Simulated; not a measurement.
Results of a calculation; reference values are marked as such.
Task: The table gives one normalised radial function P(r) = r R(r) of Th in [Rn] 6d2 7s2 (r in bohr). Code: a radial shooting solver on a logarithmic mesh with Libxc functionals. Model: scalar-relativistic Kohn-Sham, exchange-only PBE, spin-polarised, spherical densities, finite nucleus; open shells are filled with parallel spins first (spin-orbit coupling, left out, can overturn this in heavy ions); Fermi nuclear charge, rms radius 5.7848 fm.

| r | P |
|---|---|
| 0.002518 | 0.0086 |
| 0.002979 | 0.0112 |
| 0.003524 | 0.0145 |
| 0.004168 | 0.0188 |
| 0.004931 | 0.0242 |
| 0.005833 | 0.0311 |
| 0.0069 | 0.0397 |
| 0.008162 | 0.0502 |
| 0.009656 | 0.0628 |
| 0.01142 | 0.0776 |
| 0.0134 | 0.0935 |
| 0.01586 | 0.1115 |
| 0.01876 | 0.1297 |
| 0.02219 | 0.1459 |
| 0.02625 | 0.1572 |
| 0.03105 | 0.1598 |
| 0.03673 | 0.1490 |
| 0.04345 | 0.1205 |
| 0.05139 | 0.0716 |
| 0.0608 | 0.0034 |
| 0.07192 | -0.0771 |
| 0.08508 | -0.1552 |
| 0.1006 | -0.2098 |
| 0.1181 | -0.2182 |
| 0.1397 | -0.1647 |
| 0.1653 | -0.0474 |
| 0.1955 | 0.1076 |
| 0.2313 | 0.2483 |
| 0.2736 | 0.3125 |
| 0.3236 | 0.2546 |
| 0.3828 | 0.0745 |
| 0.4528 | -0.1715 |
| 0.5357 | -0.3859 |
| 0.6337 | -0.4689 |
| 0.7496 | -0.3638 |
| 0.8867 | -0.0872 |
| 1.041 | 0.2583 |
| 1.231 | 0.5970 |
| 1.456 | 0.8163 |
| 1.723 | 0.8705 |
| 2.038 | 0.7754 |
| 2.41 | 0.5922 |
| 2.851 | 0.3922 |
| 3.373 | 0.2255 |
| 3.99 | 0.1119 |
| 4.72 | 0.0472 |
| 5.583 | 0.0166 |
| 6.605 | 0.0047 |
| 7.751 | 0.0011 |
| 9.169 | 0.0002 |
| 10.85 | 0.0000 |
| 12.83 | 0.0000 |
| 15.18 | 0.0000 |
| 17.95 | 0.0000 |
| 21.24 | 0.0000 |

Which n and l does it have? It may be an empty orbital.

Result: n = 6, l = 1: the number of nodes gives n - l - 1 = 4, the rise at small r (about r^(l+1), flatter next to the nucleus through relativity) gives l, and the extent must fit the shell. The curve is that of 6p down; the table hardly tells the two spins apart. 6p down: eigenvalue -21.924 eV, 4 radial nodes at r = 0.0613, 0.174, 0.404, 0.925 bohr, <r> = 1.87 bohr, 90 % of the charge inside 2.69 bohr.

Cost: the run behind this needed 0.44 s on one thread (processor not recorded).
